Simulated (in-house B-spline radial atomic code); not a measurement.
# Ionising Cm⁴⁺ with different functionals

Computed with an all-electron radial atomic-structure program (B-spline basis): four-component Dirac-Coulomb Hamiltonian, Fermi nucleus of rms radius 5.81532 fm, spin-restricted, spherical fractional occupations for the functionals, and exact exchange of hybrids averaged over the configuration. The ionisation energy is the difference of two self-consistent energies, [Rn] 5f6 → [Rn] 5f5, without Breit or QED terms; ε is the level of the shell that loses the electron (mean over j). The electron is taken from both j subshells in proportion to 2j + 1, so the result is a j average, not the step between ground levels.

```
   method                    rung  ΔSCF (eV)  -ε(5f) (eV)
BHandHLYP           global hybrid          ?            ?
CAM-B3LYP  range-separated hybrid          ?            ?
    wB97X  range-separated hybrid      53.51        50.46
    HSE06  range-separated hybrid      53.64        47.60
```

(1) What does BHandHLYP give?

(2) What does CAM-B3LYP give?

(3) Among the functionals, which spreads more, the ΔSCF values or the orbital energies?

(4) How do they compare with the NIST value?

Answers

(1) ΔSCF 53.06 eV, and -ε(5f) = 50.07 eV.

(2) ΔSCF 53.59 eV, and -ε(5f) = 49.44 eV.

(3) The orbital energies: ΔSCF values span about 0.58 eV and the orbital energies 2.86 eV; here energy differences depend much less on the functional than eigenvalues do.

(4) NIST lists 51 eV ± 1.9 (tabulated theory, ground level to ground level). Errors run from +2.06 to +2.64 eV; all lie within about twice that uncertainty, so the table can't rank the methods.

Run times: 4 timed runs behind this took 5.7 to 19 s of wall time each, on one thread (processor not recorded).
